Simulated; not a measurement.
A short molecular-dynamics run on CH7AlBFGe (`C[B]([GeH3])[AlH][F]`).

```yaml
crystal:
  periodic: [false, false, false]
  atoms:
    - {symbol: C, position_ang: [-0.917507, 0.149462, 1.464388]}
    - {symbol: B, position_ang: [-0.173618, -0.138510, 0.128193]}
    - {symbol: Ge, position_ang: [1.410924, 1.102020, -0.376899]}
    - {symbol: Al, position_ang: [-0.709367, -1.639560, -1.278651]}
    - {symbol: F, position_ang: [0.111419, -3.078651, -1.207842]}
    - {symbol: H, position_ang: [-0.343172, 0.681372, 2.227514]}
    - {symbol: H, position_ang: [-1.696059, 0.864494, 1.134129]}
    - {symbol: H, position_ang: [-1.456732, -0.684342, 1.918588]}
    - {symbol: H, position_ang: [1.453717, 2.418836, 0.427052]}
    - {symbol: H, position_ang: [1.456725, 1.459059, -1.877190]}
    - {symbol: H, position_ang: [2.715369, 0.331622, -0.075413]}
    - {symbol: H, position_ang: [-1.774898, -1.521000, -2.450069]}
basis:
  gaussian: {orbitals: "6-31G*"}
hamiltonian: {xc: {name: PBE}}
md: {timestep: 0.5 fs, n_steps: 50, ensemble: nve, temperature: 1000, initial_velocities: maxwell_boltzmann, seed: 654}
```

```sh
$ dft run in.yaml --threads 4 --pin off --events-out ev --progress --plain --max-ram 10444MiB
```

```tsv
step	time (fs)	potential energy (eV)	kinetic (eV)	T (K)	conserved (eV)
0	0.0	-67634.1573	1.2926	1000	-67632.8647
1	0.5	-67634.1459	1.2814	991	-67632.8645
2	1.0	-67634.1182	1.2541	970	-67632.8641
3	1.5	-67634.0796	1.2159	941	-67632.8638
4	2.0	-67634.0356	1.1721	907	-67632.8635
5	2.5	-67633.9903	1.1268	872	-67632.8634
6	3.0	-67633.9455	1.0821	837	-67632.8634
7	3.5	-67633.9019	1.0385	803	-67632.8634
8	4.0	-67633.8592	0.9958	770	-67632.8634
9	4.5	-67633.8178	0.9544	738	-67632.8634
10	5.0	-67633.7784	0.9151	708	-67632.8633
11	5.5	-67633.7425	0.8793	680	-67632.8632
12	6.0	-67633.7119	0.8488	657	-67632.8631
13	6.5	-67633.6881	0.8251	638	-67632.8630
14	7.0	-67633.6719	0.8089	626	-67632.8630
15	7.5	-67633.6636	0.8006	619	-67632.8630
16	8.0	-67633.6622	0.7991	618	-67632.8632
17	8.5	-67633.6659	0.8026	621	-67632.8633
18	9.0	-67633.6719	0.8084	625	-67632.8635
19	9.5	-67633.6772	0.8135	629	-67632.8637
20	10.0	-67633.6791	0.8153	631	-67632.8638
21	10.5	-67633.6762	0.8125	629	-67632.8638
22	11.0	-67633.6692	0.8056	623	-67632.8636
23	11.5	-67633.6609	0.7976	617	-67632.8633
24	12.0	-67633.6555	0.7924	613	-67632.8631
25	12.5	-67633.6562	0.7932	614	-67632.8630
26	13.0	-67633.6643	0.8012	620	-67632.8632
27	13.5	-67633.6777	0.8143	630	-67632.8634
28	14.0	-67633.6923	0.8287	641	-67632.8637
29	14.5	-67633.7040	0.8402	650	-67632.8639
30	15.0	-67633.7101	0.8462	655	-67632.8639
31	15.5	-67633.7099	0.8461	655	-67632.8638
32	16.0	-67633.7047	0.8410	651	-67632.8637
33	16.5	-67633.6967	0.8331	645	-67632.8635
34	17.0	-67633.6883	0.8249	638	-67632.8634
35	17.5	-67633.6820	0.8187	633	-67632.8633
36	18.0	-67633.6797	0.8166	632	-67632.8632
37	18.5	-67633.6829	0.8198	634	-67632.8632
38	19.0	-67633.6920	0.8288	641	-67632.8632
39	19.5	-67633.7062	0.8428	652	-67632.8634
40	20.0	-67633.7232	0.8596	665	-67632.8636
41	20.5	-67633.7397	0.8759	678	-67632.8638
42	21.0	-67633.7522	0.8882	687	-67632.8640
43	21.5	-67633.7581	0.8941	692	-67632.8640
44	22.0	-67633.7571	0.8933	691	-67632.8639
45	22.5	-67633.7515	0.8879	687	-67632.8636
46	23.0	-67633.7448	0.8814	682	-67632.8634
47	23.5	-67633.7401	0.8767	678	-67632.8634
48	24.0	-67633.7379	0.8743	676	-67632.8636
49	24.5	-67633.7357	0.8719	675	-67632.8638
50	25.0	-67633.7296	0.8656	670	-67632.8640
```

Velocities are drawn at the set temperature; a run this short doesn't reach equilibrium.

Frames (Å, forces in eV/Å):

```xyz
12
time=0.0 fs
C    -0.918    0.149    1.464    0.094   -0.052   -0.095
B    -0.174   -0.139    0.128    0.088   -0.037   -0.126
Ge    1.411    1.102   -0.377   -0.262   -0.129    0.005
Al   -0.709   -1.640   -1.279   -0.074    0.497    0.145
F     0.111   -3.079   -1.208    0.291   -0.599   -0.002
H    -0.343    0.681    2.228    0.174    0.189    0.275
H    -1.696    0.864    1.134   -0.237    0.208   -0.071
H    -1.457   -0.684    1.919   -0.195   -0.279    0.168
H     1.454    2.419    0.427    0.047    0.226    0.129
H     1.457    1.459   -1.877    0.052    0.069   -0.235
H     2.715    0.332   -0.075    0.229   -0.105    0.037
H    -1.775   -1.521   -2.450   -0.207    0.013   -0.230
12
time=1.5 fs
C    -0.914    0.159    1.456    0.374    1.302    0.000
B    -0.177   -0.130    0.123    0.124   -0.256   -0.019
Ge    1.407    1.098   -0.372    0.204   -0.784   -0.677
Al   -0.708   -1.643   -1.271   -0.431    0.492   -0.181
F     0.120   -3.077   -1.226    0.352   -0.614    0.026
H    -0.353    0.724    2.214    0.345    0.119    0.080
H    -1.658    0.928    1.121   -0.122   -0.168   -0.063
H    -1.453   -0.594    1.989   -0.762   -1.044    0.239
H     1.506    2.391    0.376    0.009    0.948    0.575
H     1.457    1.439   -1.890   -0.003    0.025   -0.056
H     2.767    0.363   -0.107   -0.149   -0.051    0.007
H    -1.832   -1.566   -2.434    0.061    0.031    0.069
12
time=3.0 fs
C    -0.910    0.171    1.447    0.102    1.793    0.686
B    -0.181   -0.123    0.118    0.135   -0.438    0.094
Ge    1.403    1.094   -0.368    0.635   -1.086   -1.160
Al   -0.707   -1.646   -1.264   -0.740    0.421   -0.461
F     0.129   -3.075   -1.244    0.383   -0.582    0.050
H    -0.356    0.770    2.202    0.402   -0.067   -0.191
H    -1.622    0.989    1.107   -0.018   -0.541   -0.030
H    -1.464   -0.524    2.063   -0.649   -0.855   -0.228
H     1.559    2.382    0.337   -0.014    1.324    0.789
H     1.457    1.420   -1.905   -0.055   -0.012    0.132
H     2.815    0.393   -0.139   -0.494   -0.024   -0.001
H    -1.889   -1.611   -2.417    0.314    0.067    0.321
12
time=4.5 fs
C    -0.905    0.185    1.440   -0.419    1.684    1.675
B    -0.184   -0.116    0.113    0.121   -0.573    0.219
Ge    1.400    1.090   -0.364    1.031   -0.750   -1.281
Al   -0.707   -1.649   -1.257   -0.947    0.291   -0.648
F     0.139   -3.075   -1.262    0.386   -0.504    0.070
H    -0.351    0.814    2.187    0.396   -0.284   -0.376
H    -1.587    1.038    1.092   -0.036   -0.740   -0.025
H    -1.488   -0.472    2.132   -0.101   -0.241   -1.062
H     1.611    2.401    0.314   -0.101    1.069    0.653
H     1.456    1.400   -1.917   -0.101   -0.025    0.273
H     2.853    0.423   -0.170   -0.727   -0.043    0.022
H    -1.938   -1.655   -2.393    0.496    0.115    0.481
12
time=6.0 fs
C    -0.901    0.203    1.435   -0.684    1.463    2.246
B    -0.187   -0.110    0.109    0.079   -0.663    0.376
Ge    1.396    1.085   -0.360    1.375    0.021   -1.149
Al   -0.707   -1.651   -1.250   -1.028    0.119   -0.733
F     0.149   -3.075   -1.280    0.362   -0.387    0.088
H    -0.336    0.852    2.163    0.376   -0.432   -0.380
H    -1.553    1.071    1.076   -0.183   -0.700   -0.067
H    -1.515   -0.426    2.178    0.347    0.146   -1.639
H     1.661    2.443    0.305   -0.275    0.384    0.318
H     1.453    1.380   -1.922   -0.137   -0.011    0.332
H     2.875    0.451   -0.201   -0.814   -0.106    0.070
H    -1.978   -1.695   -2.359    0.582    0.165    0.538
12
time=7.5 fs
C    -0.899    0.224    1.435   -0.565    1.228    2.115
B    -0.190   -0.106    0.105    0.012   -0.708    0.567
Ge    1.393    1.080   -0.357    1.585    0.808   -0.956
Al   -0.708   -1.654   -1.244   -0.980   -0.073   -0.718
F     0.159   -3.075   -1.298    0.316   -0.241    0.106
H    -0.314    0.880    2.131    0.369   -0.448   -0.200
H    -1.523    1.090    1.059   -0.404   -0.447   -0.147
H    -1.534   -0.377    2.190    0.485    0.170   -1.696
H     1.705    2.492    0.303   -0.470   -0.318    0.001
H     1.447    1.360   -1.921   -0.163    0.029    0.300
H     2.880    0.478   -0.230   -0.745   -0.208    0.133
H    -2.004   -1.733   -2.314    0.560    0.208    0.495
12
time=9.0 fs
C    -0.897    0.247    1.438   -0.092    1.096    1.291
B    -0.193   -0.103    0.102   -0.064   -0.707    0.767
Ge    1.391    1.076   -0.354    1.593    1.386   -0.793
Al   -0.710   -1.656   -1.239   -0.803   -0.262   -0.605
F     0.170   -3.076   -1.315    0.255   -0.079    0.122
H    -0.284    0.900    2.096    0.352   -0.346    0.093
H    -1.501    1.099    1.039   -0.586   -0.104   -0.229
H    -1.544   -0.325    2.166    0.247   -0.151   -1.188
H     1.739    2.536    0.301   -0.623   -0.809   -0.198
H     1.437    1.341   -1.914   -0.179    0.085    0.183
H     2.869    0.499   -0.257   -0.524   -0.341    0.199
H    -2.019   -1.765   -2.258    0.423    0.232    0.360
12
time=10.5 fs
C    -0.896    0.271    1.444    0.654    1.272   -0.051
B    -0.196   -0.101    0.101   -0.130   -0.660    0.934
Ge    1.389    1.072   -0.351    1.401    1.720   -0.672
Al   -0.713   -1.659   -1.234   -0.503   -0.430   -0.406
F     0.181   -3.077   -1.333    0.183    0.089    0.136
H    -0.246    0.912    2.062    0.254   -0.214    0.382
H    -1.492    1.106    1.014   -0.595    0.140   -0.236
H    -1.549   -0.276    2.117   -0.359   -0.745   -0.220
H     1.759    2.562    0.295   -0.708   -1.055   -0.281
H     1.423    1.323   -1.903   -0.187    0.145    0.013
H     2.847    0.514   -0.279   -0.181   -0.494    0.254
H    -2.025   -1.793   -2.194    0.172    0.233    0.147
12
time=12.0 fs
C    -0.893    0.299    1.449    1.203    1.537   -1.256
B    -0.199   -0.101    0.102   -0.160   -0.571    1.028
Ge    1.387    1.068   -0.348    1.086    1.823   -0.610
Al   -0.716   -1.662   -1.229   -0.115   -0.565   -0.150
F     0.192   -3.077   -1.350    0.104    0.254    0.147
H    -0.203    0.919    2.037    0.015   -0.140    0.575
H    -1.496    1.115    0.984   -0.383    0.176   -0.108
H    -1.562   -0.244    2.064   -0.880   -1.198    0.622
H     1.765    2.566    0.283   -0.724   -1.080   -0.265
H     1.406    1.308   -1.891   -0.184    0.195   -0.161
H     2.822    0.517   -0.296    0.200   -0.638    0.287
H    -2.028   -1.816   -2.127   -0.161    0.207   -0.108
12
time=13.5 fs
C    -0.889    0.328    1.453    0.809    1.212   -1.561
B    -0.202   -0.102    0.105   -0.134   -0.452    1.034
Ge    1.386    1.066   -0.346    0.786    1.664   -0.653
Al   -0.719   -1.666   -1.225    0.272   -0.668    0.097
F     0.203   -3.078   -1.368    0.019    0.409    0.152
H    -0.160    0.923    2.023   -0.323   -0.124    0.647
H    -1.507    1.128    0.951   -0.045    0.075    0.126
H    -1.593   -0.236    2.022   -0.533   -0.892    0.639
H     1.755    2.546    0.266   -0.666   -0.887   -0.158
H     1.384    1.298   -1.883   -0.168    0.221   -0.277
H     2.800    0.507   -0.307    0.474   -0.722    0.291
H    -2.034   -1.835   -2.063   -0.490    0.164   -0.336
12
time=15.0 fs
C    -0.883    0.360    1.453   -0.260    0.309   -1.252
B    -0.206   -0.104    0.110   -0.049   -0.321    0.971
Ge    1.385    1.063   -0.343    0.621    1.171   -0.853
Al   -0.722   -1.670   -1.221    0.523   -0.751    0.256
F     0.215   -3.078   -1.385   -0.068    0.548    0.153
H    -0.124    0.924    2.024   -0.641   -0.111    0.620
H    -1.520    1.143    0.922    0.264   -0.017    0.372
H    -1.633   -0.246    1.993    0.447   -0.031    0.169
H     1.730    2.509    0.245   -0.527   -0.446    0.047
H     1.359    1.292   -1.881   -0.136    0.216   -0.290
H     2.789    0.482   -0.311    0.506   -0.691    0.267
H    -2.050   -1.850   -2.006   -0.678    0.123   -0.459
12
time=16.5 fs
C    -0.877    0.393    1.452   -1.108   -0.597   -0.946
B    -0.210   -0.106    0.117    0.083   -0.191    0.864
Ge    1.384    1.061   -0.341    0.607    0.322   -1.219
Al   -0.725   -1.674   -1.216    0.534   -0.828    0.284
F     0.226   -3.077   -1.402   -0.155    0.668    0.152
H    -0.102    0.923    2.037   -0.840   -0.064    0.527
H    -1.527    1.158    0.901    0.430    0.003    0.531
H    -1.665   -0.257    1.969    1.190    0.681   -0.130
H     1.695    2.461    0.225   -0.315    0.242    0.347
H     1.331    1.291   -1.884   -0.085    0.182   -0.196
H     2.787    0.442   -0.310    0.284   -0.524    0.225
H    -2.080   -1.862   -1.958   -0.625    0.106   -0.438
12
time=18.0 fs
C    -0.873    0.424    1.448   -1.387   -1.243   -0.755
B    -0.214   -0.109    0.126    0.251   -0.070    0.723
Ge    1.384    1.059   -0.340    0.680   -0.689   -1.657
Al   -0.727   -1.680   -1.211    0.320   -0.899    0.214
F     0.237   -3.075   -1.418   -0.238    0.763    0.149
H    -0.097    0.921    2.062   -0.874    0.024    0.393
H    -1.525    1.172    0.890    0.407    0.169    0.545
H    -1.672   -0.255    1.942    1.357    0.947   -0.119
H     1.653    2.420    0.213   -0.086    1.005    0.673
H     1.302    1.294   -1.892   -0.019    0.134   -0.035
H     2.792    0.391   -0.304   -0.066   -0.257    0.176
H    -2.124   -1.872   -1.919   -0.345    0.115   -0.308
12
time=19.5 fs
C    -0.872    0.453    1.444   -1.091   -1.523   -0.640
B    -0.217   -0.112    0.136    0.437    0.040    0.553
Ge    1.383    1.057   -0.339    0.791   -1.391   -1.953
Al   -0.729   -1.686   -1.206    0.002   -0.948    0.121
F     0.248   -3.073   -1.435   -0.313    0.833    0.145
H    -0.111    0.920    2.096   -0.747    0.136    0.237
H    -1.514    1.191    0.891    0.220    0.445    0.416
H    -1.650   -0.232    1.913    0.928    0.721    0.148
H     1.608    2.399    0.216    0.065    1.422    0.855
H     1.271    1.300   -1.901    0.056    0.089    0.136
H     2.795    0.334   -0.294   -0.389    0.040    0.129
H    -2.175   -1.879   -1.888    0.040    0.134   -0.147
12
time=21.0 fs
C    -0.873    0.480    1.438   -0.316   -1.287   -0.648
B    -0.219   -0.115    0.147    0.615    0.141    0.361
Ge    1.383    1.054   -0.338    0.890   -1.388   -1.921
Al   -0.731   -1.692   -1.201   -0.295   -0.958    0.066
F     0.259   -3.070   -1.451   -0.376    0.878    0.142
H    -0.141    0.921    2.134   -0.498    0.246    0.068
H    -1.499    1.219    0.901   -0.022    0.694    0.230
H    -1.610   -0.195    1.887   -0.050    0.013    0.623
H     1.565    2.408    0.236    0.100    1.156    0.745
H     1.242    1.307   -1.906    0.133    0.058    0.265
H     2.790    0.279   -0.282   -0.581    0.299    0.088
H    -2.224   -1.884   -1.859    0.401    0.148   -0.019
12
time=22.5 fs
C    -0.874    0.504    1.431    0.420   -0.683   -0.693
B    -0.220   -0.118    0.159    0.757    0.229    0.157
Ge    1.383    1.051   -0.338    0.884   -0.823   -1.593
Al   -0.733   -1.700   -1.195   -0.495   -0.923    0.076
F     0.269   -3.066   -1.467   -0.425    0.897    0.138
H    -0.181    0.927    2.174   -0.190    0.323   -0.114
H    -1.484    1.262    0.917   -0.157    0.713    0.129
H    -1.570   -0.158    1.875   -1.136   -0.795    1.065
H     1.524    2.441    0.272    0.089    0.395    0.405
H     1.216    1.316   -1.906    0.201    0.045    0.322
H     2.773    0.229   -0.267   -0.608    0.475    0.054
H    -2.266   -1.885   -1.831    0.661    0.147    0.053
12
time=24.0 fs
C    -0.875    0.527    1.422    0.202   -0.452   -0.302
B    -0.220   -0.120    0.171    0.842    0.296   -0.047
Ge    1.383    1.048   -0.338    0.715   -0.126   -1.145
Al   -0.735   -1.708   -1.190   -0.573   -0.844    0.150
F     0.278   -3.060   -1.483   -0.459    0.892    0.134
H    -0.225    0.941    2.212    0.107    0.334   -0.307
H    -1.473    1.320    0.935   -0.108    0.401    0.163
H    -1.554   -0.137    1.885   -1.400   -0.825    0.943
H     1.486    2.482    0.316    0.104   -0.397    0.022
H     1.195    1.326   -1.900    0.255    0.048    0.295
H     2.743    0.190   -0.252   -0.474    0.546    0.029
H    -2.293   -1.883   -1.802    0.789    0.128    0.066
12
time=25.0 fs
C    -0.875    0.542    1.417   -0.501   -0.648    0.296
B    -0.219   -0.121    0.179    0.858    0.327   -0.176
Ge    1.384    1.046   -0.339    0.518    0.274   -0.848
Al   -0.737   -1.714   -1.186   -0.553   -0.769    0.229
F     0.284   -3.056   -1.494   -0.474    0.877    0.130
H    -0.254    0.954    2.233    0.270    0.293   -0.437
H    -1.466    1.363    0.949   -0.010    0.069    0.214
H    -1.560   -0.132    1.903   -1.016   -0.317    0.486
H     1.461    2.506    0.347    0.134   -0.797   -0.190
H     1.183    1.333   -1.892    0.281    0.055    0.233
H     2.718    0.170   -0.241   -0.303    0.529    0.019
H    -2.302   -1.881   -1.781    0.796    0.107    0.045
```

Hardware: 4 threads of an Arm Neoverse V1 on a shared host. Wall time 75 s, peak host memory 0.5 GiB.
